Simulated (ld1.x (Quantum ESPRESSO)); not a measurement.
## tantalum: TM pseudisation with PBE, fully relativistic reference atom.

ld1.x (Quantum ESPRESSO) 7.5 was run on this input:

```
&input
   title='Ta', zed=73., rel=2, dft='PBE', iswitch=3,
   config='[Xe] 4f14 5d3 5f-2 6s0.5 6p0', rel_dist='average',
   nld=7, rlderiv=2.85, eminld=-8.0, emaxld=5.0, deld=0.04
 /
 &inputp
   pseudotype=2, tm=.true., lloc=0,
   nlcc=.true., new_core_ps=.true.,
   file_pseudopw='Ta.UPF', file_wfcaegen='ae.wfc', file_wfcncgen='nc.wfc', file_beta='beta', file_chi='chi'
 /
4
5P  2  1   6.00   0.00  1.15  1.15  0.0
5D  3  2   3.00   0.00  2.60  2.60  0.0
5F  4  3  -2.00   0.20  2.15  2.15  0.0
5S  1  0   2.00   0.00  1.80  1.80  0.0
 &test
   configts(1)='5s2 5p6 5d3 6s0.5 6p0'
 /
```

Command:

```bash
ld1.x < Ta.in > Ta.out
```

The program printed (shortened: banner, matrices, multipoles, cross overlaps and the repeated all-electron block are left out):

```
Program LD1 v.7.5
     --------------------------- All-electron run ----------------------------

     Ta
     dirac relativistic calculation

     atomic number is 73.00
     dft =PBE   lsd =0 sic =0 latt =0  beta=0.20 tr2=1.0E-14
     Exchange-correlation= PBE
                           (   1   4   3   4   0   0   0)
     mesh =1273 r(mesh) = 100.43799 a.u. xmin = -7.00 dx = 0.01250
     1 Ry =  13.60569312 eV, c = 137.03599908

     n l j   nl                  e(Ry)          e(Ha)          e(eV)
     Spin orbit split results
     1 0 0.5 1S 1( 2.00)     -4945.7859     -2472.8930    -67290.8458
     2 0 0.5 2S 1( 2.00)      -849.8399      -424.9200    -11562.6611
     2 1 0.5 2P 1( 2.00)      -812.1294      -406.0647    -11049.5839
     2 1 1.5 2P 1( 4.00)      -718.7623      -359.3811     -9779.2588
     3 0 0.5 3S 1( 2.00)      -195.3085       -97.6542     -2657.3071
     3 1 0.5 3P 1( 2.00)      -178.5705       -89.2852     -2429.5749
     3 1 1.5 3P 1( 4.00)      -158.4698       -79.2349     -2156.0918
     4 0 0.5 4S 1( 2.00)       -40.4772       -20.2386      -550.7207
     4 1 0.5 4P 1( 2.00)       -33.5800       -16.7900      -456.8795
     4 1 1.5 4P 1( 4.00)       -28.9522       -14.4761      -393.9146
     3 2 1.5 3D 1( 4.00)      -130.2514       -65.1257     -1772.1610
     3 2 2.5 3D 1( 6.00)      -125.8740       -62.9370     -1712.6025
     5 0 0.5 5S 1( 2.00)        -6.1790        -3.0895       -84.0702
     5 1 0.5 5P 1( 2.00)        -4.1848        -2.0924       -56.9366
     5 1 1.5 5P 1( 4.00)        -3.5420        -1.7710       -48.1918
     4 2 1.5 4D 1( 4.00)       -17.6304        -8.8152      -239.8743
     4 2 2.5 4D 1( 6.00)       -16.7804        -8.3902      -228.3086
     4 3 2.5 4F 1( 6.00)        -2.7178        -1.3589       -36.9777
     4 3 3.5 4F 1( 8.00)        -2.5721        -1.2861       -34.9956
     5 2 1.5 5D 1( 1.20)        -1.0800        -0.5400       -14.6936
     5 2 2.5 5D 1( 1.80)        -1.0308        -0.5154       -14.0246
     6 0 0.5 6S 1( 0.50)        -1.0987        -0.5494       -14.9488
     6 1 0.5 6P 1( 0.00)        -0.7431        -0.3716       -10.1109
     6 1 1.5 6P 1( 0.00)        -0.6814        -0.3407        -9.2712
     Averaged results
     1 0     1S 1( 2.00)     -4945.7859     -2472.8930    -67290.8458
     2 0     2S 1( 2.00)      -849.8399      -424.9200    -11562.6611
     2 1     2P 1( 6.00)      -749.8847      -374.9423    -10202.7005
     3 0     3S 1( 2.00)      -195.3085       -97.6542     -2657.3071
     3 1     3P 1( 6.00)      -165.1700       -82.5850     -2247.2528
     4 0     4S 1( 2.00)       -40.4772       -20.2386      -550.7207
     4 1     4P 1( 6.00)       -30.4948       -15.2474      -414.9029
     3 2     3D 1(10.00)      -127.6249       -63.8125     -1736.4259
     5 0     5S 1( 2.00)        -6.1790        -3.0895       -84.0702
     5 1     5P 1( 6.00)        -3.7563        -1.8781       -51.1067
     4 2     4D 1(10.00)       -17.1204        -8.5602      -232.9349
     4 3     4F 1(14.00)        -2.6346        -1.3173       -35.8451
     5 2     5D 1( 3.00)        -1.0505        -0.5252       -14.2922
     6 0     6S 1( 0.50)        -1.0987        -0.5494       -14.9488
     6 1     6P 1( 0.00)        -0.7020        -0.3510        -9.5511

     final scf error:  6.4E-15 reached in  25 iterations

     Etot =  -31250.692618 Ry,  -15625.346309 Ha, -425187.333642 eV

     Ekin =   35089.489703 Ry,   17544.744852 Ha,  477416.828744 eV
     Encl =  -77893.099077 Ry,  -38946.549538 Ha,-1059789.602440 eV
     Eh   =   12187.060281 Ry,    6093.530141 Ha,  165813.402259 eV
     Exc  =    -634.143526 Ry,    -317.071763 Ha,   -8627.962205 eV

     normalization and overlap integrals

     s(1S/1S) =  1.000000  <r> =   0.0187  <r2> =    0.0005  r(max) =   0.0116
     s(2S/2S) =  1.000000  <r> =   0.0783  <r2> =    0.0073  r(max) =   0.0670
     s(2P/2P) =  1.000000  <r> =   0.0649  <r2> =    0.0052  r(max) =   0.0503
     s(2P/2P) =  1.000000  <r> =   0.0727  <r2> =    0.0064  r(max) =   0.0570
     s(3S/3S) =  1.000000  <r> =   0.2043  <r2> =    0.0478  r(max) =   0.1891
     s(3P/3P) =  1.000000  <r> =   0.1942  <r2> =    0.0440  r(max) =   0.1776
     s(3P/3P) =  1.000000  <r> =   0.2088  <r2> =    0.0506  r(max) =   0.1915
     s(4S/4S) =  1.000000  <r> =   0.4586  <r2> =    0.2377  r(max) =   0.4315
     s(4P/4P) =  1.000000  <r> =   0.4644  <r2> =    0.2458  r(max) =   0.4315
     s(4P/4P) =  1.000000  <r> =   0.4975  <r2> =    0.2818  r(max) =   0.4593
     s(3D/3D) =  1.000000  <r> =   0.1829  <r2> =    0.0393  r(max) =   0.1491
     s(3D/3D) =  1.000000  <r> =   0.1874  <r2> =    0.0411  r(max) =   0.1529
     s(5S/5S) =  1.000000  <r> =   1.1014  <r2> =    1.3644  r(max) =   0.9847
     s(5P/5P) =  1.000000  <r> =   1.2201  <r2> =    1.6890  r(max) =   1.0613
     s(5P/5P) =  1.000000  <r> =   1.3257  <r2> =    1.9959  r(max) =   1.1584
     s(4D/4D) =  1.000000  <r> =   0.5165  <r2> =    0.3095  r(max) =   0.4536
     s(4D/4D) =  1.000000  <r> =   0.5279  <r2> =    0.3233  r(max) =   0.4651
     s(4F/4F) =  1.000000  <r> =   0.6338  <r2> =    0.5111  r(max) =   0.4369
     s(4F/4F) =  1.000000  <r> =   0.6448  <r2> =    0.5302  r(max) =   0.4424
     s(5D/5D) =  1.000000  <r> =   2.0041  <r2> =    4.7692  r(max) =   1.5251
     s(5D/5D) =  1.000000  <r> =   2.0718  <r2> =    5.0985  r(max) =   1.5833
     s(6S/6S) =  1.000000  <r> =   2.9804  <r2> =    9.9825  r(max) =   2.6105
     s(6P/6P) =  1.000000  <r> =   3.6360  <r2> =   14.8974  r(max) =   3.1489
     s(6P/6P) =  1.000000  <r> =   3.8989  <r2> =   17.0931  r(max) =   3.4368

     ------------------------ End of All-electron run ------------------------

     --------------------- Generating NC pseudopotential ---------------------

      Generating local pot.: lloc=0, matching radius rcloc =   1.8000

      Computing core charge for nlcc:

       r > 0.88 : true rho core
      Core charge pseudized with two Bessel functions
      Integrated core pseudo-charge :  28.23

     Fully relativistic calculation: |psi|^2

     Wfc 5P LC norm =  0.99967751 SC norm =  0.00032247 missing  0.00000002

     Wfc 5P LC norm =  0.99972473 SC norm =  0.00027516 missing  0.00000011

     Wfc 5D LC norm =  0.99987939 SC norm =  0.00012056 missing  0.00000005

     Wfc 5D LC norm =  0.99988729 SC norm =  0.00010995 missing  0.00000276

      Wfc   5P  rcut= 1.144  Using Troullier-Martins method

      Wfc   5P  rcut= 1.144  Using Troullier-Martins method

      Wfc   5D  rcut= 2.610  Using Troullier-Martins method

      Wfc   5D  rcut= 2.610  Using Troullier-Martins method

      Wfc   5F  rcut= 2.137  Using Troullier-Martins method

      Wfc   5F  rcut= 2.137  Using Troullier-Martins method

     ------------------- End of pseudopotential generation -------------------

     Computing logarithmic derivative in   2.86713

       Warning: n=2, l=0 expected 1 nodes, found 2
       Setting wfc to zero for this iteration
       (This warning will only be printed once per wavefunction)

     Computing logarithmic derivative in   2.86713
     Computing the partial wave expansion
       no projector for channel:   0
     R is outside the sphere for l=    1 j= 0.50
     R is outside the sphere for l=    1 j= 1.50
     R is outside the sphere for l=    2 j= 1.50
     R is outside the sphere for l=    2 j= 2.50
     R is outside the sphere for l=    3 j= 2.50
     R is outside the sphere for l=    3 j= 3.50

     ---------------------- Testing the pseudopotential ----------------------

     Ta
     dirac relativistic calculation

     atomic number is 73.00   valence charge is 13.00
     dft =PBE   lsd =0 sic =0 latt =0  beta=0.20 tr2=1.0E-14
     mesh =1273 r(mesh) = 100.43799 xmin = -7.00 dx = 0.01250

     n l  j  nl             e AE (Ry)       e PS (Ry)    De AE-PS (Ry)
     1 0 0.5 5S   1( 2.00)       -6.17905       -6.17905       -0.00000
     2 1 0.5 5P   1( 2.00)       -4.18476       -4.18472       -0.00004
     2 1 1.5 5P   1( 4.00)       -3.54203       -3.54210        0.00007
     3 2 1.5 5D   1( 1.20)       -1.07996       -1.07996       -0.00000
     3 2 2.5 5D   1( 1.80)       -1.03079       -1.03079        0.00000
     2 0 0.5 6S   1( 0.50)       -1.09871       -1.27400        0.17529  !
     3 1 0.5 6P   1( 0.00)       -0.74314       -0.78327        0.04013  !
     3 1 1.5 6P   1( 0.00)       -0.68142       -0.68892        0.00749  !

     eps = 9.8E-15  iter = 23

     Etot =  -31250.692618 Ry,  -15625.346309 Ha, -425187.333642 eV
     Etotps =  -214.865394 Ry,    -107.432697 Ha,   -2923.392614 eV

     Ekin =      34.263007 Ry,      17.131503 Ha,     466.171955 eV
     Encl =    -214.767867 Ry,    -107.383934 Ha,   -2922.065694 eV
     Ehrt =      80.631230 Ry,      40.315615 Ha,    1097.043765 eV
     Ecxc =    -116.268558 Ry,     -58.134279 Ha,   -1581.914314 eV
     (Ecc =     -97.900902 Ry,     -48.950451 Ha,   -1332.009634 eV)
     Epseu=       1.276794 Ry,       0.638397 Ha,      17.371674 eV

     ---------------------- End of pseudopotential test ----------------------
```

The potential misses its own reference levels by up to 2.4 eV, so it is not fit for use. ld1.x takes every shell without a wave as core, so the model core holds the 6s electrons as well and exchange and correlation see them twice. This cancels in the reference configuration, but the file is broken for other ones, and its errors say nothing about a proper core correction.

Generation and configuration tests took about 3.2 s on one core of a shared server CPU.
